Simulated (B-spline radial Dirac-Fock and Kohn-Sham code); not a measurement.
# The free roentgenium atom: differential elastic cross section for electrons at 131 keV

The computed values come from a B-spline atomic structure program: relativistic (Dirac) partial waves in the static field of the Dirac-Fock atom with Furness-McCarthy exchange, without polarisation or absorption potentials.

The run's input, task.json:

```json
{"items": [{
  "Z": 111,
  "q": 0,
  "cfg": [[1, 0, 2], [2, 0, 2], [2, 1, 6], [3, 0, 2], [3, 1, 6], [3, 2, 10], [4, 0, 2], [4, 1, 6], [4, 2, 10], [4, 3, 14], [5, 0, 2], [5, 1, 6], [5, 2, 10], [5, 3, 14], [6, 0, 2], [6, 1, 6], [6, 2, 10], [7, 0, 1]],
  "A": 282,
  "rrms": 6.0522,
  "do": "elastic",
  "energies": [[131000.0, 0]],
  "theta": [0, 10, 20, 30, 40, 50, 60, 70, 80, 90, 100, 110, 120, 130, 140, 150, 160, 170, 180]
}]}
```

Launch: `python xray2_run.py task.json out`

| θ (°) | dσ/dΩ (Å²/sr) | Sherman function |
| --- | --- | --- |
| 0 | 229 | 0.000 |
| 10 | 0.0837 | 0.000 |
| 20 | 0.00816 | -0.004 |
| 30 | 0.00185 | 0.020 |
| 40 | 0.000634 | 0.090 |
| 50 | 0.000296 | 0.157 |
| 60 | 0.000179 | 0.141 |
| 70 | 0.000128 | 0.026 |
| 80 | 0.000102 | -0.148 |
| 90 | 8.53e-05 | -0.335 |
| 100 | 7.39e-05 | -0.503 |
| 110 | 6.56e-05 | -0.628 |
| 120 | 5.95e-05 | -0.698 |
| 130 | 5.49e-05 | -0.706 |
| 140 | 5.16e-05 | -0.651 |
| 150 | 4.93e-05 | -0.541 |
| 160 | 4.78e-05 | -0.387 |
| 170 | 4.69e-05 | -0.201 |
| 180 | 4.66e-05 | 0.000 |

Q: What integrated cross sections go with this distribution?

A: The total elastic cross section is 0.273 Å², the first transport cross section 0.00175 Å² and the second, weighted with (3/2) sin²θ, 0.00352 Å². The mean deflection is ⟨1 − cos θ⟩ = 0.00641, and 0.14 % of the collisions scatter beyond 90°.
